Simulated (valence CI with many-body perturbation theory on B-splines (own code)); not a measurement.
## Energy levels of Cn¹⁰⁵⁺

Calculated by configuration interaction combined with many-body perturbation theory (CI+MBPT): five valence electrons over a frozen Dirac-Fock core [He], a basis of 11 s, 11 p, 10 d, 8 f, 5 g, 2 h functions for each j, with the one-electron correlation potential Σ1 (screened to all orders), the two-electron term Σ2, the three-electron term Σ3, Breit, model QED; selected single and double excitations, second order for the rest, scaled by the run's own slope (own B-spline code, finite nucleus).

No measured spectrum was set against this ion. As an estimate, large intervals hold to a few tenths of a per cent, small ones and those within an open d or f shell to about a per cent. Among the levels kept, up to 5000 cm⁻¹ of a level comes from second order outside the variational space, and about a tenth of that is noise between levels of different J, which matters for small intervals. The start configuration was taken from a lighter ion of the sequence.

Levels 46 to 90 of 109, with energies above the lowest level, (2s^2 2p1/2^2 2p3/2) J=3/2. "Leading %" is the weight of the configuration and term that name the level; weights of strongly mixed levels are sums over their largest components and can fall short, so below about 35 % the name and the second component can differ from the true leading terms, or belong to a minority configuration. In the jj column 3d3/2^4 stands for four electrons in 3d with j = 3/2. Lifetimes count E1, E2, E3, M1 and M2 decay at the calculated energies, and are blank where another channel may lead or the interval is too uncertain; long ones can be off by a factor of two.

```tsv
No.	Configuration	Term	J	E (× 10³ cm⁻¹)	Leading %	g	Lifetime	Leading jj
46	2s²2p²3p	²F°	7/2	271470	66	1.166	5.55 fs	2s^2 2p1/2 2p3/2 3p3/2 (100 %)
47	2s²2p²3p	²D°	3/2	271480	52	1.030	5.54 fs	2s^2 2p1/2 2p3/2 3p3/2 (100 %)
48	2s²2p²3p	⁴S°	3/2	271900	36	1.414	5.69 fs	2s^2 2p1/2 2p3/2 3p3/2 (100 %)
49	2s²2p²3p	²D°	5/2	271920	68	1.122	5.56 fs	2s^2 2p1/2 2p3/2 3p3/2 (100 %)
50	2s²2p²3p	²P°	1/2	272330	87	0.520	4.70 fs	2s^2 2p1/2 2p3/2 3p3/2 (100 %)
51	2s²2p²3d	⁴F	5/2	272810	46	0.903	946 as	2s^2 2p1/2 2p3/2 3d3/2 (100 %)
52	2s²2p²3d	⁴F	3/2	272850	43	0.914	255 as	2s^2 2p1/2 2p3/2 3d3/2 (100 %)
53	2s²2p²3d	²G	7/2	272900	59	0.940	1.86 fs	2s^2 2p1/2 2p3/2 3d3/2 (100 %)
54	2s²2p²3d	⁴D	1/2	272990	72	0.384	336 as	2s^2 2p1/2 2p3/2 3d3/2 (100 %)
55	2s²2p²3d	²D	5/2	273060	39	1.080	79.2 as	2s^2 2p1/2 2p3/2 3d3/2 (100 %)
56	2s²2p²3d	²D	3/2	273110	48	1.029	83.3 as	2s^2 2p1/2 2p3/2 3d3/2 (100 %)
57	2s²2p²3d	²P	1/2	273280	40	1.314	83.7 as	2s^2 2p1/2 2p3/2 3d3/2 (100 %)
58	2s²2p²5p	²P°	3/2	275600	37	1.321	5.38 fs	2s^2 2p1/2^2 5p3/2 (100 %)
59	2s²2p²5d	²D	3/2	275800	44	0.787	1.35 fs	2s^2 2p1/2^2 5d3/2 (100 %)
60	2s2p³3p	⁴D	7/2	275870	51	1.360	6.05 fs	2s 2p1/2^2 2p3/2 3p3/2 (100 %)
61	2s2p³3p	²P	3/2	276070	33	1.427	1.07 fs	2s 2p1/2^2 2p3/2 3p3/2 (100 %)
62	2s2p³3p	⁴P	5/2	276320	39	1.353	1.05 fs	2s 2p1/2^2 2p3/2 3p3/2 (100 %)
63	2s2p³3p	²P	1/2	276430	42	1.273	629 as	2s 2p1/2^2 2p3/2 3p3/2 (100 %)
64	2s²2p²5d	²D	5/2	276990	38	1.188	547 as	2s^2 2p1/2^2 5d5/2 (99 %)
65	2s²2p²5f	²F°	5/2	277060	42	0.845	1.18 fs	2s^2 2p1/2^2 5f5/2 (99 %)
66	2s2p³3d	⁴D°	5/2	277270	29	1.170	869 as	2s 2p1/2^2 2p3/2 3d3/2 (100 %)
67	2s2p³3d	²F°	7/2	277330	29	1.136	1.52 fs	2s 2p1/2^2 2p3/2 3d3/2 (99 %)
68	2s2p³3p	²D	5/2	277350	35	1.224	426 as	2s 2p1/2^2 2p3/2 3p3/2 (99 %)
69	2s2p³3d	⁴D°	3/2	277380	30	1.264	476 as	2s 2p1/2^2 2p3/2 3d3/2 (100 %)
70	2s2p³3d	⁴P°	1/2	277510	46	2.021	927 as	2s 2p1/2^2 2p3/2 3d3/2 (100 %)
71	2s²2p²5f	²F°	7/2	277600	38	1.131	1.06 fs	2s^2 2p1/2^2 5f7/2 (99 %)
72	2s2p⁴	⁴P	1/2	277600	43	1.850	522 as	2s 2p3/2^4 (100 %)
73	2s²2p²5g	²G	7/2	277600	42	0.876	1.75 fs	2s^2 2p1/2^2 5g7/2 (100 %)
74	2s2p³3p	²P	3/2	277620	39	1.198	487 as	2s 2p1/2^2 2p3/2 3p3/2 (97 %)
75	2s2p³3p	⁴P	1/2	277680	35	1.679	691 as	2s 2p1/2^2 2p3/2 3p3/2 (98 %)
76	2s²2p²5g	²G	9/2	277910	39	1.099	1.82 fs	2s^2 2p1/2^2 5g9/2 (99 %)
77	2s²2p²3d	⁴D	7/2	277980	48	1.270	14.8 fs	2s^2 2p1/2 2p3/2 3d5/2 (100 %)
78	2s²2p²3d	²G	9/2	278040	66	1.122	105 fs	2s^2 2p1/2 2p3/2 3d5/2 (99 %)
79	2s²2p²3d	²F	5/2	278180	41	1.053	160 as	2s^2 2p1/2 2p3/2 3d5/2 (100 %)
80	2s²2p²3d	²P	3/2	278190	47	1.301	171 as	2s^2 2p1/2 2p3/2 3d5/2 (97 %)
81	2s²2p²3d	⁴P	5/2	278350	43	1.274	77.0 as	2s^2 2p1/2 2p3/2 3d5/2 (99 %)
82	2s²2p²3d	²F	7/2	278370	72	1.092	75.5 as	2s^2 2p1/2 2p3/2 3d5/2 (100 %)
83	2s²2p²3d	²D	3/2	278580	59	0.916	111 as	2s^2 2p1/2 2p3/2 3d5/2 (100 %)
84	2s²2p²3d	²P	1/2	278620	53	1.297	111 as	2s^2 2p1/2 2p3/2 3d5/2 (98 %)
85	2s2p³3d	²D°	3/2	278640	41	0.864	355 as	2s 2p1/2^2 2p3/2 3d3/2 (100 %)
86	2s2p³3d	²F°	5/2	278690	38	0.891	470 as	2s 2p1/2^2 2p3/2 3d3/2 (99 %)
87	2s2p³3d	²P°	1/2	278830	43	0.590	342 as	2s 2p1/2^2 2p3/2 3d3/2 (100 %)
88	2s2p³3d	⁴F°	9/2	282330	52	1.273	221 fs	2s 2p1/2^2 2p3/2 3d5/2 (100 %)
89	2s2p³3d	²D°	5/2	282660	29	1.272	133 as	2s 2p1/2^2 2p3/2 3d5/2 (100 %)
90	2s2p³3d	⁴D°	7/2	282700	42	1.257	90.2 as	2s 2p1/2^2 2p3/2 3d5/2 (100 %)
```

Time and hardware: the calculation behind this took 44 s of wall time on one thread of AMD EPYC 9R45 (Zen 5). The host was shared with other jobs.
